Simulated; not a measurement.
The same redistribution along the group Ti, Zr, Hf.

Isolated molecules relaxed with PBE0-D4/def2-TZVP; ΔE leaves out vibrations. CCSD(T)/CBS is the MP2 limit (def2-TZVPP, def2-QZVPP) plus CCSD(T) − MP2 in def2-TZVPP, frozen cores. Functionals use def2-TZVPP. Elements past krypton have def2 core potentials. For Hf, Ti, Zr outer-core shells are correlated without core-valence functions, which leaves a few kJ/mol of doubt a bond. Scalar relativity is left out up to krypton. One conformer a species, not always the lowest.

| reaction | PBE-D4 (eV) | B2PLYP (eV) | LDA (SPW92) (eV) | CCSD(T)/def2-SVP (eV) | CCSD(T)/CBS(def2) (eV) |
| --- | --- | --- | --- | --- | --- |
| `[OH][Ti]([OH])([OH])[Cl]` + `FC(F)(F)C1=CC(C(F)(F)F)=[O+][Al-]([F])([Cl])[O]1` → `[OH][Ti]([OH])([OH])[F]` + `FC(F)(F)C1=CC(C(F)(F)F)=[O+][Al-]([Cl])([Cl])[O]1` | 0.01 | 0.10 | 0.04 | -0.06 | 0.10 |
| `[OH][Zr]([OH])([OH])[Cl]` + `FC(F)(F)C1=CC(C(F)(F)F)=[O+][Al-]([F])([Cl])[O]1` → `[OH][Zr]([OH])([OH])[F]` + `FC(F)(F)C1=CC(C(F)(F)F)=[O+][Al-]([Cl])([Cl])[O]1` | 0.04 | 0.12 | 0.07 | -0.01 | 0.11 |
| `[OH][Hf]([OH])([OH])[Cl]` + `FC(F)(F)C1=CC(C(F)(F)F)=[O+][Al-]([F])([Cl])[O]1` → `[OH][Hf]([OH])([OH])[F]` + `FC(F)(F)C1=CC(C(F)(F)F)=[O+][Al-]([Cl])([Cl])[O]1` | 0.04 | 0.11 | 0.07 | -0.01 | 0.10 |

Largest T1 diagnostic: 0.024, for `[OH][Ti]([OH])([OH])[Cl]`.

Wall-clock times of runs on species here (8 to 17 atoms): PBE-D4/def2-TZVPP single point (8 runs), 1.7 to 8.5 s each on 4 to 11 threads, plus one NVIDIA H100 GPU for 2 of the runs; CCSD(T)/def2-TZVPP single point (8 runs), 85 s to 6.1 min each on 4 to 11 threads, plus one NVIDIA H100 GPU for 2 of the runs. They ran on various AMD EPYC and Arm Neoverse processors. The hosts were shared, and the program was a development build.
